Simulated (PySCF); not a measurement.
Mapped SMILES: `[F:1][c:2]1[cH:3][cH:4][cH:5][cH:6][c:7]1[Cl:8]`. Each H is labelled by its parent atom.

[PySCF: coordinates at the GFN2-xTB level; NMR shieldings at PBE0/pcSseg-1/GIAO; one conformer; relativity neglected; no solvent]

Shifts are taken against calculated references (same method and geometry level): TMS for ¹³C (σ = 186.93 ppm), ¹H (σ = 31.72 ppm); ¹⁹F (σ = 170.95 ppm) against CFCl3; ³⁵Cl (σ = 949.78 ppm) vs HCl.

```csv
atoms,nucleus,count,δ (ppm)
C5,¹³C,1,129.6
C7,¹³C,1,?
C3,¹³C,1,122.8
Cl8,³⁵Cl,1,?
H(C5),¹H,1,?
F1,¹⁹F,1,-116.3
C4,¹³C,1,133.4
H(C3),¹H,1,7.44
H(C4),¹H,1,7.48
C6,¹³C,1,?
C2,¹³C,1,168.8
H(C6),¹H,1,7.70
```

Question: Fill in the missing shifts.

Answer: 
- C6: 137.5 ppm, aromatic CH; the aromatic region
- C7: 133.2 ppm, aromatic carbon bearing chlorine
- H(C5): 7.36 ppm, hydrogen on an aromatic CH; aromatic region
- Cl8: 192 ppm, chlorine bonded to C

Carbons that carry Cl, above all several Cl atoms, come out too deshielded, partly because spin–orbit coupling is missing. Shifts are as computed. Against solution values, carbons near 30 ppm lie about +3 ppm off and those near 130 ppm about +5 ppm. Of 246 compounds with measured shifts, 49 miss one by over three times the rms of a fit or turn the order of signals round; such compounds aren't used in these exercises. Unscaled 19F shifts against computed CFCl3 carry errors that often reach 10 to 50 ppm.

Cost: the PBE0/pcSseg-1 NMR shielding run behind this (12 atoms in its input) took 21 s on one thread of Intel Xeon at 2.3 GHz, with a peak memory of 0.98 GiB. The host was shared, so the time is rough.
